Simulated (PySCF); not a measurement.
## Structure from NMR data

An unknown has the formula C$_{4}$F$_{6}$O$_{3}$. Its calculated NMR data are:

¹³C{¹H} NMR (computed): δ 156.9, 123.0.

[PySCF 2.14.0 with density-fitted response routines: GFN2-xTB geometry; PBE0/pcSseg-1 with gauge-including orbitals; a single conformation; averaged over atoms made equivalent by symmetry, fast rotation or ring inversion; no relativistic terms; in vacuum]

Scale: ¹³C vs TMS (reference shieldings calculated alike).

**Question.** Propose a structure and justify it.

**Answer.** 
Rings plus π bonds: 2 (no ring in the answer). 2 carbon signals for 4 carbons: some carbons are equivalent by symmetry or fast rotation. Carbon types of the structure: 4 × C. δC 156.9: anhydride carbonyl carbon; lone-pair donation from the attached heteroatom keeps it upfield of a ketone carbonyl. δC 123.0: CF3 carbon; 3 electronegative neighbours deshield it.

Structure: (CF3CO)2O.

The shifts were computed for this structure.

Splittings by ¹⁹F in the carbon and heteronuclear signals aren't shown, as no couplings were computed. Shifts are as computed. Against solution values, carbons near 30 ppm lie about +3 ppm off and those near 130 ppm about +5 ppm. Of 1211 compounds with measured shifts, 218 miss one by over three times the rms of a fit or turn the order of signals round; such compounds aren't used in these exercises.

Cost: the PBE0/pcSseg-1 NMR shielding run behind this (13 atoms in its input) took 32 s of wall time on one thread (processor not recorded).
